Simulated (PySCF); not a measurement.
The PySCF input:
```python
from pyscf import gto, scf, dft

mol = gto.M(
    atom='''
O    -1.26683570    0.43646074   -0.02466647
S    -0.01836758   -0.37354518    0.01924988
O     1.30357086    0.31062963   -0.01383328
''',
    basis='def2-svp',
    spin=2,
    verbose=4,
)

mf = dft.UKS(mol)
mf.xc = 'bhandhlyp'
mf.kernel()
```

Problem. Estimate the Mulliken (on the basis functions themselves) charges in atom order that BHANDHLYP/def2-SVP in PySCF returns for this input.

Solution. O1 -0.39, S2 0.77, O3 -0.39

Problem. Predict the HOMO energy from BHANDHLYP/def2-SVP.

Solution. -8.15 eV

Problem. Predict the total energy from BHANDHLYP/def2-SVP.

Solution. -548.1526 Eh

Problem. Give the number of basis functions at the level BHANDHLYP/def2-SVP.

Solution. 46

These values belong to the state on which the SCF converged, which isn't shown to be the lowest.
